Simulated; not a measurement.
HCl$_{3}$Si (SMILES Cl[SiH](Cl)Cl), singlet, at a GFN2-xTB geometry.

The program was given this input:
Input:
```yaml
crystal:
  periodic: [false, false, false]
  atoms:
    - {symbol: Si, position_ang: [0.02863441, -0.01627765, 0.49106656]}
    - {symbol: Cl, position_ang: [-1.24158057, -1.43679456, -0.14881741]}
    - {symbol: Cl, position_ang: [-0.64009829, 1.79232122, -0.07685298]}
    - {symbol: Cl, position_ang: [1.85144867, -0.33834186, -0.29276296]}
    - {symbol: H, position_ang: [0.11303141, -0.06425436, 1.93843503]}
basis:
  gaussian:
    orbitals: 6-31G*
magnetization: {spin_polarized: false}
correlation: {method: bccd}
```

**Question.** What does this run give for the number of basis functions, MP2 correlation energy, total energy, coupled-cluster correlation energy (without the perturbative part)?

**Answer.** 
number of basis functions: 78
MP2 correlation energy: -0.4618 Eh
total energy: -1668.5990 Eh
coupled-cluster correlation energy (without the perturbative part): -0.5041 Eh
